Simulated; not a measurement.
Reactions of CH4AlNO, SMILES `[OH][Al]1[CH2][NH]1`.

Calculated with an electronic-structure code (gas phase, PBE0-D4/def2-TZVP geometries, no zero-point term in ΔE). CCSD(T)/CBS adds triple-zeta CCSD(T) − MP2 to the extrapolated MP2 energy (def2 sets, frozen cores). This one scheme is used for every species, atoms too. DFT in def2-TZVPP. No spin–orbit coupling; open shells (•) take unrestricted orbitals. Spin–orbit coupling would lower the free atoms: a little for Al, C, O. One conformer a species, not always the lowest.

```tsv
reaction	CCSD(T)/CBS(def2) (eV)
`[OH][Al]1[CH2][NH]1` → `[NH2][Al]1[CH2][O]1`	0.14
`[OH][Al]1[CH2][NH]1` + CH₃OH → `C[O][Al]1[CH2][NH]1` + H₂O	0.02
`[OH][Al]1[CH2][NH]1` → `N=C[O][AlH2]`	?
`[OH][Al]1[CH2][NH]1` + BH₃ → `[BH2][Al]1[CH2][NH]1` + H₂O	?
`[OH][Al]1[CH2][NH]1` → `C1[NH][AlH][O]1`	-0.49
`[OH][Al]1[CH2][NH]1` + HCl → `[Cl][Al]1[CH2][NH]1` + H₂O	-0.34
`[OH][Al]1[CH2][NH]1` → `N=[CH][AlH][OH]`	-0.16
`[OH][Al]1[CH2][NH]1` → `[NH2][AlH][CH]=O`	0.36
`[OH][Al]1[CH2][NH]1` → Al• + C• + 4 H• + N• + O•	?
`[OH][Al]1[CH2][NH]1` + H₂ → `[CH2]1[NH][AlH]1` + H₂O	1.05
```

Fill in the missing values. (An estimate is asked.)

The program gave: `[OH][Al]1[CH2][NH]1` → `N=C[O][AlH2]`: +0.02 eV; `[OH][Al]1[CH2][NH]1` + BH₃ → `[BH2][Al]1[CH2][NH]1` + H₂O: +1.41 eV; `[OH][Al]1[CH2][NH]1` → Al• + C• + 4 H• + N• + O•: +29.80 eV.

Largest T1 diagnostic: 0.018, for Al•.

Wall-clock times of runs on species here (2 to 11 atoms): PBE0-D4/def2-TZVPP single point (15 runs), 0.05 to 3.1 s each; PBE0-D4/def2-TZVP vibrational analysis (14 runs), 0.15 s to 2.1 min each. They ran on 2 to 4 threads of various AMD EPYC and Arm Neoverse processors (where recorded). Some hosts were shared, and the program was a development build.
